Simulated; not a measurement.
Isomers of Zr2C2 (singlet), relaxed with PBE0-D4/def2-TZVP; total energies from the program at ωB97M-V/def2-TZVP.

```tsv
isomer	description	energy (Eh)
A	point group Cs; 3 × C–Zr 2.09 to 2.16 Å; 1 × Zr–Zr 2.51 Å; 1 × C–C 1.30 Å	-169.92296
B	point group D2h; 4 × C–Zr 1.97 Å; 1 × Zr–Zr 2.83 Å	-169.91629
```

In the def2 sets Zr takes a core potential; there is no spin–orbit coupling.

The isomers come from a short search, and lower ones may exist.

Question: Work out the relative energies (1 Eh = 2625.5 kJ/mol) and the Boltzmann populations at 1200 K from electronic energies alone (R = 8.314 J/mol/K).

Answer: ΔE: A 0.0, B 17.5 kJ/mol. RT = 9.98 kJ/mol. Factors exp(−ΔE/RT): A 1, B 0.173; sum 1.173. Populations: A 85.3 %, B 14.7 %. Zero-point energy, vibrational entropy and symmetry numbers are left out and can shift these; an error of 4 kJ/mol changes a ratio by a factor of 1.5. Over the other density-functional and correlated levels in def2 sets, the gap between A and B ranges from -8 to 5 kJ/mol.

Cost: of two timed runs behind this (wB97M-V/def2-TZVP single point; inputs of 4 atoms), the shorter took 8 s of wall time and the longer 24 s, on 4 threads of Arm Neoverse V1. The hosts were shared with other jobs. The program was a development build.
